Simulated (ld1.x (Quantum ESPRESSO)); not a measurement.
gallium (Ga) RRKJ: all-electron and pseudo phase curves

```
Element                 : gallium (Ga)
Generator               : ld1.x (Quantum ESPRESSO) 7.5
Type                    : norm-conserving RRKJ (Kleinman–Bylander form)
Functional              : PBE
Relativity              : scalar-relativistic
Frozen core             : [Ar]
Valence charge          : 13
Reference configuration : 3d10 4s2 4p1
Partial waves           : 4s (bound): rc 1.80 bohr; 4p (bound): rc 1.65 bohr; 3d (bound): rc 1.00 bohr
Local potential         : all-electron potential smoothed inside 1.20 bohr (lloc = -1)
Core correction         : none
rho0                    : 0.02
```

The phase is arctan(r·u′/u) with u = r·R(r), unwrapped; energies in Ry, scanned from -3 to 5 Ry. A pole is an energy at which the radial function vanishes at the test radius. The pseudo phase is shifted by a multiple of π to meet the all-electron one at the reference energy, and phase errors are pseudo minus all-electron; the curves can meet again beyond the range given. Levels narrower than the energy grid can be missing from the lists of poles.

| channel | radius (bohr) | reference energy (Ry) | poles, all-electron | poles, pseudo | unbroken range about the reference energy with phases within 0.05 rad | phase error 1 Ry above the reference energy (rad) |
| --- | --- | --- | --- | --- | --- | --- |
| s | 1.96 | -0.66 | 3.06 | -2.46, 3.17 | above -2.2 | +0.006 |
| p | 1.96 | -0.19 | 4.61 | 2.62 | below 0.8 | -0.052 |
| d | 1.96 | -1.41 | -1.23 | -1.22 | below 2.0 | +0.002 |

Note: ghost state, extra bound levels that the all-electron valence spectrum of the same l lacks: s at -33.7 eV. A true bound ghost makes a file unfit for plane-wave use.

Phases in the p channel:

```json
{"E (Ry)": "-3.00", "all-electron": "1.242", "pseudo": "1.235"}
{"E (Ry)": "-2.52", "all-electron": "1.207", "pseudo": "1.200"}
{"E (Ry)": "-2.04", "all-electron": "1.161", "pseudo": "1.154"}
{"E (Ry)": "-1.56", "all-electron": "1.095", "pseudo": "1.089"}
{"E (Ry)": "-1.08", "all-electron": "0.997", "pseudo": "0.992"}
{"E (Ry)": "-0.60", "all-electron": "0.837", "pseudo": "0.835"}
{"E (Ry)": "-0.12", "all-electron": "0.549", "pseudo": "0.549"}
{"E (Ry)": "0.36", "all-electron": "0.038", "pseudo": "0.024"}
{"E (Ry)": "0.84", "all-electron": "-0.569", "pseudo": "-0.623"}
{"E (Ry)": "1.32", "all-electron": "-0.972", "pseudo": "-1.054"}
{"E (Ry)": "1.80", "all-electron": "-1.193", "pseudo": "-1.296"}
{"E (Ry)": "2.28", "all-electron": "-1.321", "pseudo": "-1.461"}
{"E (Ry)": "2.76", "all-electron": "-1.405", "pseudo": "-1.621"}
{"E (Ry)": "3.24", "all-electron": "-1.464", "pseudo": "-1.921"}
{"E (Ry)": "3.72", "all-electron": "-1.509", "pseudo": "-3.364"}
{"E (Ry)": "4.20", "all-electron": "-1.545", "pseudo": "-4.280"}
{"E (Ry)": "4.68", "all-electron": "-1.575", "pseudo": "-4.472"}
```

Cost: the run behind this took 3 s of wall time on one thread (processor not recorded).
